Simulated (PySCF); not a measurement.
H2FInO (SMILES [OH][InH][F]), singlet, at a GFN2-xTB geometry (such geometries of metal compounds can be far from the true shape) (core potentials on In).

Input for PySCF:
```python
from pyscf import gto, scf, dft, solvent

mol = gto.M(
    atom='''
In   -0.159767   -0.236500    0.084726
H    -0.855326   -1.624618    0.690779
F     1.666624    0.249663    0.583274
O    -0.780930    1.147768   -1.110102
H    -0.068242    1.784027   -1.211011
''',
    basis='def2-svp',
    ecp={'In': 'def2-svp'},
    charge=0,
    spin=0,
    verbose=4,
)

mf = dft.RKS(mol)
mf.xc = 'pbe0'
mf = mf.PCM()
mf.with_solvent.method = 'C-PCM'
mf.with_solvent.eps = 78.3553
mf.kernel()
mf.analyze()
```

Task: Give the nuclear repulsion energy at the level PBE0/def2-SVP, C-PCM(water) in PySCF.

Result: 129.7112 Eh

Task: Predict the HOMO-LUMO gap from PBE0/def2-SVP, C-PCM(water).

Result: 7.96 eV

Task: What HOMO energy does PBE0/def2-SVP, C-PCM(water) give?

Result: -8.51 eV

Task: Give the total energy at the level PBE0/def2-SVP, C-PCM(water).

Result: -366.119202 Ha

Task: Roughly what does it cost on one core?

Result: about 11 core-seconds (a rough figure).
